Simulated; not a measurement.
The same redistribution along the group O, S, Se, Te.

Gas-phase electronic energies from the program, PBE0-D4/def2-TZVP geometries. CCSD(T)/CBS adds triple-zeta CCSD(T) − MP2 to the extrapolated MP2 energy (def2 sets, frozen cores). DFT in def2-TZVPP. Elements past krypton have def2 core potentials. For Ge, Se, Te outer-core shells are correlated without core-valence functions, which leaves a few kJ/mol of doubt a bond. Scalar relativity is left out up to krypton.

```json
{"reaction": "`[GeH3][O][GeH3]` + `[CH3][Ge]([F])([F])[F]` → `[F][Ge]([F])([F])[GeH3]` + `C[O][GeH3]`", "CCSD(T)/def2-SVP (kJ/mol)": "101", "revPBE-D4 (kJ/mol)": "81", "CCSD(T)/CBS(def2) (kJ/mol)": "106"}
{"reaction": "`[GeH3][S][GeH3]` + `[CH3][Ge]([F])([F])[F]` → `[F][Ge]([F])([F])[GeH3]` + `C[S][GeH3]`", "CCSD(T)/def2-SVP (kJ/mol)": "84", "revPBE-D4 (kJ/mol)": "65", "CCSD(T)/CBS(def2) (kJ/mol)": "83"}
{"reaction": "`[GeH3][Se][GeH3]` + `[CH3][Ge]([F])([F])[F]` → `[F][Ge]([F])([F])[GeH3]` + `C[Se][GeH3]`", "CCSD(T)/def2-SVP (kJ/mol)": "91", "revPBE-D4 (kJ/mol)": "71", "CCSD(T)/CBS(def2) (kJ/mol)": "88"}
{"reaction": "`[GeH3][Te][GeH3]` + `[CH3][Ge]([F])([F])[F]` → `[F][Ge]([F])([F])[GeH3]` + `C[Te][GeH3]`", "CCSD(T)/def2-SVP (kJ/mol)": "93", "revPBE-D4 (kJ/mol)": "69", "CCSD(T)/CBS(def2) (kJ/mol)": "83"}
```

Largest T1 diagnostic: 0.013, for `[F][Ge]([F])([F])[GeH3]`.

Wall times of runs on species here (8 to 9 atoms): revPBE-D4/def2-TZVPP single point (10 runs), 0.65 to 2 s each; PBE0-D4/def2-TZVPP single point (10 runs), 0.95 to 3.5 s each; PBE0-D4/def2-TZVP relaxation (10 runs), 5.5 to 21 s each; CCSD(T)/def2-TZVPP single point (10 runs), 28 s to 4.4 min each. They ran on 2 to 4 threads of various AMD EPYC and Arm Neoverse processors (where recorded). Some hosts were shared, and the program was a development build.
